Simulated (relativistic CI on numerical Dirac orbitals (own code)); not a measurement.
Method of calculation: Dirac-Coulomb-Breit CI, KLI orbitals optimised for each configuration, model QED (radiative potential, 1s self-energy scaled to tabulated hydrogen-like ionisation energies), unscaled Slater integrals (own radial code, finite nucleus).

The strongest absorption lines from the ground level of an ion, among the configurations computed and to levels below about 11300 eV (vacuum wavelength in Å, gf): 1.1044 (0.028), 1.1217 (0.031), 1.2581 (0.055), 1.2983 (0.071), 1.6967 (0.14), 1.8509 (0.27), 7.1075 (0.91), 48.591 (0.058).

(1) Which ion is it?
A. Pa80+
B. Cn101+
C. Cf87+
D. Cf85+

Results:

(1) C. Cf87+ has 11 electrons and the ground level 3s 2S_1/2; the strongest line goes to 3p 2P°_3/2. The pattern of lines fixes the number of electrons, and along that sequence the line energies rise steadily with the charge (about as its square where n changes within one kind of shell, about linearly where n is kept but much faster in heavy ions where fine structure, which grows about as Z⁴, sets the gap, and irregularly where shells cross), which fixes Z. Configurations outside the model, such as inner-shell arrays, can give stronger lines. At this charge energies of transitions that change n are usually good to better than 1 %, and those within a shell (Δn = 0) to a few per cent.

Time and hardware: the calculation behind this took 0.63 s of wall time on one thread (processor not recorded).
